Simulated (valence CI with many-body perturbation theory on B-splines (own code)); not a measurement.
# Fm XXXVII: calculated level list

Calculated by relativistic CI+MBPT: four valence electrons over a frozen Dirac-Fock core [Kr] 4d10 4f14, a basis of 11 s, 11 p, 10 d, 8 f, 5 g, 2 h functions for each j, with the one-electron correlation potential Σ1, the two-electron term Σ2, the three-electron term Σ3, Breit, model QED; selected CI, second order for the rest, scaled by the run's own slope (own B-spline code, finite nucleus).

The last digits are not significant, and no measured levels were compared; by estimate large intervals hold to a few tenths of a per cent, small ones and those within an open d or f shell to about a per cent. The list stops below the first excitations out of the core.

Levels 1 to 6 of 6, with energies above the lowest level, (5s^2 5p1/2^2) J=0. "Leading %" is the weight of the configuration and term that name the level; weights of strongly mixed levels are sums over their largest components and can fall short. In the jj column 3d3/2^4 stands for four electrons in 3d with j = 3/2. Lifetimes count E1, E2, E3, M1 and M2 decay at the calculated energies, and are blank where another channel may lead or the interval is too uncertain; long ones can be off by a factor of two.

```tsv
No.	Configuration	Term	J	E (eV)	Leading %	Second component	Leading jj	Lifetime
1	5s2 5p2	3P	0	0.00	68	31 % 5s2 5p2 1S	5s^2 5p1/2^2 (100 %)	
2	5s2 5p2	3P	1	120.63	100		5s^2 5p1/2 5p3/2 (100 %)	95.8 ns
3	5s2 5p2	1D	2	123.63	65	35 % 5s2 5p2 3P	5s^2 5p1/2 5p3/2 (100 %)	527 ns
4	5s 5p3	3P°	2	204.50	47	27 % 5s 5p3 5S°	5s 5p1/2^2 5p3/2 (98 %)	34.3 ps
5	5s 5p3	3D°	1	214.46	32	28 % 5s 5p3 1P°	5s 5p1/2^2 5p3/2 (96 %)	1.27 ps
6	5s2 5p2	3P	2	246.66	64	35 % 5s2 5p2 1D	5s^2 5p3/2^2 (99 %)	26.9 ns
```

The ionisation energy to 5s2 5p 2P°_1/2 of the next ion comes out as 1387.6 eV (NIST: 1370 ± 70 eV (theoretical)). All 6 levels together are meant to be complete up to 249.98 eV.

Time and hardware: a run of the calculation behind this took 1.8 min of wall time on one thread of Arm Neoverse V1. The host was shared with other jobs, which can slow a run.
